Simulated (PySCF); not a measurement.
CdSe, singlet, at a GFN2-xTB geometry (such geometries of metal compounds can be far from the true shape) (core potentials on Cd).

Here is a job for PySCF.
```python
from pyscf import gto, scf, dft

mol = gto.M(
    atom='''
Cd   -0.000000   -0.000000   -0.959416
Se    0.000000    0.000000    1.354470
''',
    basis='def2-sv(p)',
    ecp={'Cd': 'def2-sv(p)'},
    charge=0,
    spin=0,
    verbose=4,
)

mf = dft.RKS(mol)
mf.xc = 'pbe'
mf.kernel()
mf.analyze()
```

**Question.** Give the HOMO-LUMO gap at the level PBE/def2-SV(P).

**Answer.** 0.33 eV

**Question.** What is the computed dipole moment (PBE/def2-SV(P))?

**Answer.** 4.64 D
